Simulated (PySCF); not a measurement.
**Dipole polarisabilities along the alkali metals**

Calculated with PySCF 2.14 for the ground configurations, without spin-orbit coupling: coupled response for Hartree-Fock and DFT. Mean α in bohr³, C₆ of like pairs in atomic units.

```csv
species,α UHF,α PBE,α PBE0,α recommended (Schwerdtfeger and Nagle),C₆ UHF,C₆ PBE,C₆ PBE0
"Li [He] 2s1 (aug-cc-pVTZ-DK, spin-free X2C)",169.4,143.1,147.5,164.1,1472,1141,1195
"K [Ar] 4s1 (aug-cc-pVTZ-X2C, spin-free X2C)",406.0,320.3,343.9,289.7 ± 0.3,6382,4514,5006
"Rb [Kr] 5s1 (aug-cc-pVTZ-X2C, spin-free X2C)",481.3,357.3,390.6,319.8 ± 0.3,8497,5493,6255
"Cs [Xe] 6s1 (aug-cc-pVTZ-X2C, spin-free X2C)",660.7,464.0,516.5,400.9 ± 0.7,13990,8406,9804
"Fr [Rn] 7s1 (aug-cc-pVTZ-X2C, spin-free X2C)",529.9,362.6,397.5,317.8 ± 2.4,10640,6259,7116
```

Hartree-Fock lacks correlation. All values carry a basis error.
